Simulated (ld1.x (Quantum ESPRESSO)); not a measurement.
**Pseudopotential generation for lutetium: PAW, PBE, scalar-relativistic.**

ld1.x (Quantum ESPRESSO) 7.5 input, shortened:

```
&input
   title='Lu', zed=71., rel=1, dft='PBE', iswitch=3,
   config='[Xe] 4f14 5d1 6s1.5 6p0.5'
 /
 &inputp
   pseudotype=3, lpaw=.true., tm=.true., lloc=-1, rcloc=1.70,
   nlcc=.true., new_core_ps=.true.,
   which_augfun='PSQ', rmatch_augfun_nc=.true.
 /
8
6S  1  0   1.50   0.00  2.45  3.30  0.0
6S  1  0   0.00   0.75  2.45  3.30  0.0
6P  2  1   0.50   0.00  3.30  4.50  0.0
6P  2  1   0.00   0.35  3.30  4.50  0.0
5D  3  2   1.00   0.00  0.75  0.75  0.0
5D  3  2   0.00   0.30  0.75  0.75  0.0
4F  4  3  14.00   0.00  0.95  1.30  0.0
4F  4  3   0.00   0.35  0.95  1.30  0.0
 &test
   configts(1)='4f14 5d1 6s1.5 6p0.5'
 /
```

All-electron outer shells of the reference configuration (PBE, scalar-relativistic, ld1.x):

```csv
shell,level (eV),outermost node (bohr),outermost maximum (bohr)
5s,-61.81,0.57,1.04
5p,-32.40,0.61,1.19
4f,-10.36,–,0.47
6s,-5.10,1.41,3.04
5d,-2.31,0.68,1.82
6p,-1.68,1.73,4.21
```

(1) Does the generator finish with these settings?

Answers

(1) No. ld1.x (Quantum ESPRESSO) 7.5 stopped with "invmat: error in DGETRF": a PAW channel has rcut = rcutus, so it is not pseudised and its block of the matrix B = ⟨φ|χ⟩ is zero.

Cost: the calculation behind this lasted 0.19 s of wall time on one thread (processor not recorded).
